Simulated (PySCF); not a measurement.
## Gas-phase XPS of Cu(SMe2)F, computed

Compound: Cu(SMe2)F, C2H6CuFS (singlet state).
Cartesian coordinates in Å at the PBE0-D3(BJ)/def2-SVP level; atoms count from 1:
```
atom  x, y, z in Å
Cu1    0.980   -0.325   -1.909
S2     0.840   -0.278    0.251
C3    -0.631   -1.264    0.620
C4     0.229    1.387    0.612
H5    -1.486   -0.941    0.011
H6    -0.869   -1.190    1.691
H7    -0.384   -2.305    0.373
H8    -0.660    1.618    0.010
H9     0.006    1.477    1.685
H10    1.035    2.083    0.348
F11    1.037   -0.347   -3.660
```

Theory: PySCF 2.14.0, delta-SCF UKS SCAN, pcX-2 on the ionised atom (unc-x2c-TZVPall on a metal), pcseg-1 elsewhere, spin-free X2C. Binding energies are ΔSCF values: E(core-ionised, relaxed orbitals) − E(ground state) at a fixed geometry, referred to the vacuum level.

Task: What binding energy does each computed site have?

Result: 
```csv
atom(s),bonded to,level,binding energy (eV),2p1/2 (eV),count
S2,2 C and Cu,S 1s,2478.75,–,1
Cu1,F and S,Cu 2p3/2,938.10,958.76,1
F11,Cu,F 1s,688.34,–,1
C3/C4,S and 3 H,C 1s,292.04,–,2
```

Task: Express the binding energy of S 1s of S2 in atomic units and per mole.

Result: 2478.75 eV = 91.0924 Eh = 239163 kJ/mol.

Task: Which photon energy gives electrons from S 1s of S2 a kinetic energy of 100 eV, and what is their de Broglie wavelength?

Result: hν = 2478.75 + 100 = 2578.75 eV, recoil neglected; λ = 12.264 Å/√(E/eV) = 1.23 Å.

Atoms equivalent by their bonding share one computed value, that of the first of them. Not every level is listed. 2p3/2 and 2p1/2 are the ΔSCF energy of one spin-free 2p hole plus the eigenvalues of a spin–orbit and ligand-field matrix of the shell. 2p1/2 minus 2p3/2 (ligand field included): Cu 20.66 eV. Satellites of the metal's 2p lines aren't described. Isolated species at its PBE0-D3(BJ)/def2-SVP geometry, gas phase. Metal 2p energies of this one-determinant scheme are less reliable than its 1s energies.

The run took 76 s wall on one thread of an AMD EPYC, shared host with 64 logical CPUs at a one-minute load of 61, and the process peaked at 0.57 GiB of memory.
